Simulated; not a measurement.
Results of a calculation; reference values are marked as such.
Problem. Numerical settings for the protactinium ion Pa2+, [Rn] 5f2 6d1. Code: a radial shooting solver on a logarithmic mesh with Libxc functionals. Model: scalar-relativistic Kohn-Sham, PBE, spin-polarised, spherical densities, finite nucleus; open shells are filled with parallel spins first (spin-orbit coupling, left out, can overturn this in heavy ions); Fermi nuclear charge, rms radius 5.6995 fm. The defaults (mesh step 0.008 in ln r, mesh end at 40 bohr or more with all orbitals vanishing there, Anderson mixing 0.5 over 9 steps, residual threshold near 1e-9 with the energy settled to 1e-9 hartree or 1e-11 of itself, here a cap of 58 iterations) give E = -27189.946 hartree and 6d at -14.480 eV in 15 iterations. Times are rough (one thread of a shared host). One setting is changed at a time: mesh step in ln r 0.02; mesh step in ln r 0.12; mesh step in ln r 0.003; mesh end (bohr) 400; mesh end (bohr) 1; residual threshold 1e-13; residual threshold 1e-16; mixing 0.01; linear mixing, mixing 0.2; linear mixing, mixing 1; mixing history 20; iteration cap 2. Which runs fail to converge, and which converge to a wrong energy?

Solution. Not converged within the cap: mesh step in ln r 0.12; residual threshold 1e-16; linear mixing, mixing 0.2; linear mixing, mixing 1; iteration cap 2. Settled on a wrong energy, with an occupied level pushed above zero by the early mesh end: mesh end (bohr) 1 (+432 hartree). Apart from these: no run marked as converged misses the energy by more than 1 mhartree.

Cost: 13 timed runs behind this (6 unconverged or failed) lasted 0.02 to 3 s of wall time each (median 0.44 s), on one thread of Arm Neoverse V2. The machines were shared, so the times are rough.
